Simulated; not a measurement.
The radium ion Ra+, 87 electrons, occupied as [Rn] 5f0.5 7s0.5 (fractional occupations, a model configuration). Method: Dirac Kohn-Sham, LDA (Slater exchange, Perdew-Wang correlation), spin-unpolarised, spherical densities, point nucleus; open shells fill j = l - 1/2 first; computed with a radial shooting solver on a logarithmic mesh with Libxc functionals.

Unscreened Slater integrals over Kohn-Sham orbitals (hartree). Large and small components are both included. Empty in this configuration: 5f7/2.

integral,value
"F0(5f5/2,5f5/2)",0.24087
"F2(5f5/2,5f5/2)",0.094690
"F4(5f5/2,5f5/2)",0.056612
"F0(5f5/2,7s1/2)",0.21289
"G3(5f5/2,7s1/2)",0.050814
"F0(5f5/2,6p3/2)",0.30564
"F2(5f5/2,6p3/2)",0.12873
"G2(5f5/2,6p3/2)",0.10348
"G4(5f5/2,6p3/2)",0.070208
"F0(5f5/2,6p1/2)",0.32071
"G2(5f5/2,6p1/2)",0.10797
"F0(5f5/2,5f7/2)",0.22513
"F2(5f5/2,5f7/2)",0.087486
"F4(5f5/2,5f7/2)",0.052143
"G2(5f5/2,5f7/2)",0.087346
"G4(5f5/2,5f7/2)",0.052103
"G6(5f5/2,5f7/2)",0.036825
"F0(7s1/2,7s1/2)",0.20886
"F0(7s1/2,6p3/2)",0.25327
"G1(7s1/2,6p3/2)",0.031984
"F0(7s1/2,6p1/2)",0.25743
"G1(7s1/2,6p1/2)",0.019921
"F0(7s1/2,5f7/2)",0.20268
"G3(7s1/2,5f7/2)",0.050922
"F0(6p3/2,6p3/2)",0.41449
"F2(6p3/2,6p3/2)",0.22551
"F0(6p3/2,6p1/2)",0.43890
"G2(6p3/2,6p1/2)",0.22798
"F0(6p3/2,5f7/2)",0.28125
"F2(6p3/2,5f7/2)",0.11356
"G2(6p3/2,5f7/2)",0.090301
"G4(6p3/2,5f7/2)",0.060988
"F0(6p1/2,6p1/2)",0.47012
"F0(6p1/2,5f7/2)",0.29358
"G4(6p1/2,5f7/2)",0.062369
"F0(5f7/2,5f7/2)",0.21147
"F2(5f7/2,5f7/2)",0.081946
"F4(5f7/2,5f7/2)",0.048802
"F6(5f7/2,5f7/2)",0.034474

Cost: the calculation behind this took 0.32 s of wall time on one thread (processor not recorded).
